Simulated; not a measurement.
Consider the redistribution: `C#CN[AsH][SiH3]` + `O[SiH3]` → `O[AsH][SiH3]` + `C#CN[SiH3]`.

Computed with an electronic-structure code on PBE0-D4/def2-TZVP structures; ΔE is electronic, products minus reactants. CCSD(T)/CBS is the MP2 limit (def2-TZVPP, def2-QZVPP) plus CCSD(T) − MP2 in def2-TZVPP, frozen cores. DFT in def2-TZVPP. For As outer-core shells are correlated without core-valence functions, which leaves a few kJ/mol of doubt a bond. Scalar relativity is left out up to krypton. Each species was taken in one conformer, which may not be the lowest.

`C#CN[AsH][SiH3]`:

```xyz
11

C    -2.809    0.869    0.777
C    -1.982    0.217    0.194
N    -1.073   -0.545   -0.420
As    0.319   -1.276    0.616
Si    2.038    0.229   -0.058
H    -3.553    1.438    1.279
H    -0.853   -0.267   -1.365
H     0.727   -2.298   -0.441
H     1.943    0.498   -1.519
H     1.877    1.504    0.685
H     3.365   -0.367    0.253
```

`O[SiH3]`:

```xyz
6

O     1.245    0.072    0.296
Si   -0.307   -0.061   -0.241
H     1.382    0.307    1.214
H    -1.057   -1.112    0.500
H    -0.211   -0.427   -1.673
H    -1.051    1.221   -0.096
```

`O[AsH][SiH3]`:

Z-matrix (Å, degrees):
```
Si
As 1 2.373
H 1 1.485 2 111.5
H 1 1.485 2 108.8 3 -121.1
H 1 1.488 2 107.7 3 120.7
O 2 1.814 1 94.8 3 44.2
H 2 1.531 1 91.6 3 -52.6
H 6 0.961 2 107.7 1 145.3
```

`C#CN[SiH3]`:

Cartesian coordinates in Å:
```
C 0.806 2.033 -0.897
C 0.447 0.889 -0.802
N 0.038 -0.373 -0.638
Si -0.503 -1.012 0.889
H 1.126 3.042 -0.993
H 0.054 -0.954 -1.462
H -0.849 -2.428 0.613
H 0.572 -0.924 1.907
H -1.690 -0.271 1.382
```

Task: Is it downhill or uphill in electronic energy at CCSD(T)/CBS, and by how much? (Estimate.)

Result: Computed: Uphill: ΔE = +0.37 eV.

Task: What do these levels give: r2SCANh-D4, r2SCAN0-D4, ωB97M-V, PBE, HF/def2-QZVPP, SCS-MP2/def2-QZVPP? (An estimate is asked.)

Result: Computed: r2SCANh-D4 0.36, r2SCAN0-D4 0.37, ωB97M-V 0.35, PBE 0.31, HF/def2-QZVPP 0.35, SCS-MP2/def2-QZVPP 0.39 eV.

Largest T1 diagnostic among the species: 0.013.

Leaving LDA and LC-ωPBE aside and taking each functional with its dispersion term where it has one, the values, not all of them listed here, spread over 0.05 eV, from B97M-V to PBE-QIDH. From BLYP to BHLYP (50 % exact exchange), in def2-TZVPP and without D4, ΔE moves by +0.04 eV.

Wall-clock times of runs on species here (6 to 11 atoms): LC-wPBE/def2-TZVPP single point (3 runs), 2.4 to 3.7 s each; r2SCANh-D4/def2-TZVPP single point (4 runs), 1.9 to 8 s each; B97M-V/def2-TZVPP single point (4 runs), 3.5 to 11 s each; wB97M-V/def2-TZVPP single point (4 runs), 3.9 to 17 s each; PBE0-D4/def2-TZVP relaxation (4 runs), 6 to 49 s each; PBE0-D4/def2-TZVP vibrational analysis (4 runs), 22 s to 5.2 min each. They ran on 2 to 4 threads of various AMD EPYC and Arm Neoverse processors (where recorded). Some hosts were shared with other jobs. The program was a development build.
